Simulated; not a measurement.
H5BGeSi, SMILES `[BH2][Ge][SiH3]` (charge 0, multiplicity 3).

Z-matrix (Å, degrees):
```
Ge
B 1 1.9992
H 2 1.1920 1 120.73
H 2 1.1963 3 122.21 1 179.88
Si 1 2.3898 2 127.08 3 179.99
H 5 1.4864 1 109.24 2 -121.10
H 5 1.4864 6 108.69 1 119.08
H 5 1.4886 6 109.37 7 119.34
```
Charge 0, spin multiplicity 3.

**Question.** Give the CASSCF energy and the corrected energy for frozen-core SC-NEVPT2@CASSCF(2e,2o)/cc-pVTZ // PBE0-D3(BJ)/def2-TZVP.

**Answer.** 
```yaml
CASSCF energy: -2391.8894 Ha
corrected_energy: -2392.2749 Ha
```
